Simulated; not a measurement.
## Worked example: KCl + C2Br2F4 → KF + C2Br2ClF3

Gas-phase species: KCl, singlet; C2Br2F4 (1,2-dibromotetrafluoroethane) `FC(F)(Br)C(F)(F)Br`, singlet; KF, singlet; C2Br2ClF3 `FC(F)(Br)C(F)(Cl)Br`, singlet. The partners trade Cl for F: K–Cl and C–F bonds give way to K–F and C–Cl.

Shapes, held fixed at every level: PBE0-D4/def2-TZVP. Flexible molecules stand in one conformer, not always the lowest. Programs: an electronic-structure code. The zero-point and thermal change to 298 K, harmonic and unscaled (PBE0-D4/def2-TZVP), is -3.3 kJ/mol.

At CCSD(T)/def2-TZVPP; 1 Eh = 2625.50 kJ/mol:

| species | energy (Eh) |
| --- | --- |
| KCl | -1059.140278 |
| C2Br2F4 | -5620.433340 |
| KF | -699.121774 |
| C2Br2ClF3 | -5980.413154 |

**Question.** Work out ΔH(298 K) of the reaction at this level.

**Answer.** 
1. Products less reactants: (-699.121774) + (-5980.413154) − [(-1059.140278) + (-5620.433340)] = 0.038690 Eh = +101.6 kJ/mol.
2. With the thermal change: +101.6 + (-3.3) = +98.3 kJ/mol.

Other levels give +89.2 (B3LYP-D4/def2-TZVPP) to +146.7 kJ/mol (HF/def2-TZVPP). No measured value is set beside it here. Relativity is left out for Br. Outer-core shells of Br, K are correlated, in sets that cover them unevenly. Sets without diffuse functions underbind ionic bonds of s-block metals.

Time and hardware: 28 timed runs behind this (inputs of 2 to 8 atoms) took 0.4 to 67 s of wall time each (median 1.7 s), on 2 threads of AMD EPYC 7R13 (where recorded), plus one NVIDIA H100 GPU for 14 of the runs. Some hosts and some GPUs were shared, and the program was a development build.
